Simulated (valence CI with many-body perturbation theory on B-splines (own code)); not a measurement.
Values are calculated unless marked as measured or tabulated.
## Run record, Sg LXXXVI

The program does CI of the valence electrons with many-body perturbation theory for a frozen closed Dirac-Fock core.

Command, and the settings that its task file holds:

```sh
python run_cv.py task.json out
```

```
atom Sg  Z=106  mass_number=269  rms_radius_fm=5.9666
core [Ar]
valence 3s3
avg = 1
basis = S
breit = 1
cap = 10000
capref = 1200
cscale = 1
de = 0.0
dress = 0
eps = 2e-08
extrap = 1
h = 0.27
hh = 1
l2 = 3
lcore = 6
maxit = 60
n2 = 5
natural = 1
nlev = 20
nno = [3, 3, 3, 3, 1]
nroot = 26
nsp = [3, 3, 2, 2, 0]
pt2 = 1
qed = 1
rpa = 1
s1 = 1
s2 = 1
s3 = 1
screen = 1
tol = 2e-05
whole = 1
```

**Question.** What became of the run, and why?

**Answer.** It gave no result: a shell was given more electrons than it holds. The program said: "a valence shell holds more than 4l+2 electrons".
